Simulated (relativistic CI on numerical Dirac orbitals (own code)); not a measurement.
**Line list: Forbidden lines, Bh⁸⁵⁺**

Method of calculation: Dirac-Coulomb-Breit CI, separate exchange-only KLI orbitals for each configuration, model QED (radiative potential, 1s self-energy scaled to tabulated hydrogen-like ionisation energies), unscaled Slater integrals (own radial code, finite nucleus).

Configurations in the expansion (outside the closed core [Ne]): 3s²3p⁶3d⁴, 3s²3p⁵3d⁵, 3s²3p⁴3d⁶, 3s3p⁶3d⁵, 3p⁶3d⁶, 3s3p⁵3d⁶, 3s²3p⁶3d³4s, 3s²3p⁶3d³4p, 3s²3p⁶3d³4d, 3s²3p⁵3d⁴4s, 3s²3p⁶3d³4f, 3s²3p⁶3d²4s², 3s²3p⁶3d²4s4p, 3s²3p⁶3d²4s4d, 3s²3p⁶3d³5s, 3s²3p⁶3d²4p². Levels of other configurations are missing.

| λ vac (nm) | Lower | Upper | Type | A (s⁻¹) | E lower (eV) | E upper (eV) |
| --- | --- | --- | --- | --- | --- | --- |
| 2.8389 | 3s²3p⁶3d⁴ ³F3 [5] | 3s²3p⁶3d⁴ ³F4 [17] | M1 | 1.64e+08 | 424.41 | 861.14 |
| 2.8881 | 3s²3p⁶3d⁴ ⁵D3 [9] | 3s²3p⁶3d⁴ ³F2 [29] | M1 | 2.63e+08 | 809.64 | 1238.94 |
| 2.8915 | 3s²3p⁶3d⁴ ³F3 [5] | 3s²3p⁶3d⁴ ³F2 [16] | M1 | 4.46e+08 | 424.41 | 853.19 |
| 2.9228 | 3s²3p⁶3d⁴ ⁵D2 [6] | 3s²3p⁶3d⁴ ³D1 [28] | M1 | 6.49e+08 | 800.56 | 1224.75 |
| 2.9384 | 3s²3p⁶3d⁴ ⁵D0 [7] | 3s²3p⁶3d⁴ ³D1 [28] | M1 | 5.73e+08 | 802.80 | 1224.75 |
| 2.9601 | 3s²3p⁶3d⁴ ³H4 [8] | 3s²3p⁶3d⁴ ³G5 [27] | M1 | 1.22e+08 | 804.57 | 1223.42 |
| 2.9809 | 3s²3p⁶3d⁴ ¹G4 [3] | 3s²3p⁶3d⁴ ³F3 [13] | M1 | 2.94e+08 | 409.88 | 825.82 |
| 2.9859 | 3s²3p⁶3d⁴ ³F3 [13] | 3s²3p⁶3d⁴ ³D3 [30] | M1 | 3.10e+08 | 825.82 | 1241.05 |
| 2.9876 | 3s²3p⁶3d⁴ ⁵D2 [6] | 3s²3p⁶3d⁴ ⁵D3 [25] | M1 | 7.78e+08 | 800.56 | 1215.55 |
| 3.0011 | 3s²3p⁶3d⁴ ³F3 [13] | 3s²3p⁶3d⁴ ³F2 [29] | M1 | 2.93e+08 | 825.82 | 1238.94 |
| 3.0063 | 3s²3p⁶3d⁴ ³H5 [10] | 3s²3p⁶3d⁴ ³G5 [27] | M1 | 1.83e+08 | 811.01 | 1223.42 |
| 3.0112 | 3s²3p⁶3d⁴ ¹D2 [4] | 3s²3p⁶3d⁴ ³F2 [15] | M1 | 1.71e+08 | 419.92 | 831.66 |
| 3.0163 | 3s²3p⁶3d⁴ ³H5 [10] | 3s²3p⁶3d⁴ ³H6 [26] | M1 | 2.98e+08 | 811.01 | 1222.06 |
| 3.0238 | 3s²3p⁶3d⁴ ¹I6 [11] | 3s²3p⁶3d⁴ ³G5 [27] | M1 | 1.38e+08 | 813.39 | 1223.42 |
| 3.0339 | 3s²3p⁶3d⁴ ¹I6 [11] | 3s²3p⁶3d⁴ ³H6 [26] | M1 | 2.66e+08 | 813.39 | 1222.06 |
| 3.0353 | 3s²3p⁶3d⁴ ⁵D1 [2] | 3s²3p⁶3d⁴ ⁵D0 [7] | M1 | 1.39e+09 | 394.33 | 802.80 |
| 3.0364 | 3s²3p⁶3d⁴ ³H4 [8] | 3s²3p⁶3d⁴ ⁵D4 [24] | M1 | 8.86e+08 | 804.57 | 1212.90 |
| 3.0442 | 3s²3p⁶3d⁴ ³F2 [15] | 3s²3p⁶3d⁴ ³F2 [29] | M1 | 2.92e+08 | 831.66 | 1238.94 |
| 3.0521 | 3s²3p⁶3d⁴ ⁵D1 [2] | 3s²3p⁶3d⁴ ⁵D2 [6] | M1 | 9.00e+08 | 394.33 | 800.56 |
| 3.0545 | 3s²3p⁶3d⁴ ⁵D3 [9] | 3s²3p⁶3d⁴ ⁵D3 [25] | M1 | 4.67e+08 | 809.64 | 1215.55 |
| 3.0567 | 3s²3p⁶3d⁴ ¹D2 [4] | 3s²3p⁶3d⁴ ³D1 [12] | M1 | 5.87e+08 | 419.92 | 825.53 |
| 3.0746 | 3s²3p⁶3d⁴ ⁵D3 [9] | 3s²3p⁶3d⁴ ⁵D4 [24] | M1 | 2.75e+08 | 809.64 | 1212.90 |
| 3.0827 | 3s²3p⁶3d⁴ ³F3 [5] | 3s²3p⁶3d⁴ ³G4 [14] | M1 | 1.13e+08 | 424.41 | 826.60 |
| 3.0909 | 3s²3p⁶3d⁴ ¹G4 [3] | 3s²3p⁶3d⁴ ³H5 [10] | M1 | 3.19e+08 | 409.88 | 811.01 |
| 3.1245 | 3s²3p⁶3d⁴ ³G4 [14] | 3s²3p⁶3d⁴ ³G5 [27] | M1 | 2.65e+08 | 826.60 | 1223.42 |
| 3.1413 | 3s²3p⁶3d⁴ ¹G4 [3] | 3s²3p⁶3d⁴ ³H4 [8] | M1 | 6.29e+08 | 409.88 | 804.57 |
| 3.1442 | 3s²3p⁶3d⁴ ³P0 [1] | 3s²3p⁶3d⁴ ⁵D1 [2] | M1 | 6.98e+08 | 0.00 | 394.33 |
| 3.1813 | 3s²3p⁶3d⁴ ¹D2 [4] | 3s²3p⁶3d⁴ ⁵D3 [9] | M1 | 2.85e+08 | 419.92 | 809.64 |
| 3.2184 | 3s²3p⁶3d⁴ ³F3 [5] | 3s²3p⁶3d⁴ ⁵D3 [9] | M1 | 3.97e+08 | 424.41 | 809.64 |
| 3.2573 | 3s²3p⁶3d⁴ ¹D2 [4] | 3s²3p⁶3d⁴ ⁵D2 [6] | M1 | 1.86e+08 | 419.92 | 800.56 |

Terms are leading LS components. Brackets give the number of a level in order of energy, since labels repeat. The list gives strong lines, with weight on those to low levels, among the lowest 200 of 2424 levels, so that lines to higher ones, which can be the strongest, are missing. Levels whose partners in the same complex of configurations lie outside the list can be far off, and so can their lines. Rates are taken at the computed energies, electric ones in the length gauge.

At this charge energies of transitions that change n are usually good to better than 1 %, and those within a shell (Δn = 0) to a few per cent.

(1) From the table, what is the radiative lifetime of 3s²3p⁶3d⁴ ³G5?

## Answers

(1) The listed rates from this level add up to about 7.07e+08 s⁻¹, 100 % of its decay; with all channels τ = 1.41e-09 s.

LS names give the leading component of a level, which can be under half, so a name can repeat, a term be missing and a line seem to break the LS rules.

Timing: the run behind this took 1.3 s of wall time on one thread (processor not recorded).
